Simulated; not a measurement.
CoC4, relaxed as a doublet with UKS r2SCAN-D4/def2-SVP, starting from the GFN1-xTB geometry. Force threshold 0.02 eV/Å.

The charge 0 doublet is spin-contaminated (final ⟨S²⟩ up to 0.98, 0.75 for a pure state). Another isomer (quartet) lies 1.88 eV lower at PBE0-D4/def2-TZVP; other spin states weren't run for this one.

Start:

Cartesian coordinates in Å:
```
Co -0.525 -0.242 1.185
C -0.256 -0.486 -0.738
C 0.632 0.660 -0.109
C 0.908 -0.729 0.044
C -0.759 0.797 -0.382
```

Question: Estimate the energy that the relaxation releases and the steps that it takes.

Answer: 0.22 eV, in 10 steps; 83 s on 4 threads of Arm Neoverse N1 on a shared host. No frequencies were taken in this run, so the end may be a saddle point.

Question: Does the start keep its bonding and symmetry?

Answer: By distances, no bond broke or formed. The bond that changes most is Co1–C5, from 1.89 to 1.98 Å (atoms count from 1). Point group C2v at the start, C2 at the end, both within 0.05 Å.

Question: Predict the relaxed structure.

Answer: 
```xyz
5

Co   -0.534   -0.246    1.204
C    -0.243   -0.498   -0.714
C     0.604    0.665   -0.101
C     0.963   -0.782    0.026
C    -0.791    0.861   -0.415
```
Bond lengths: 5 × C–C 1.44 to 1.56 Å; 4 × C–Co 1.96 to 1.98 Å.
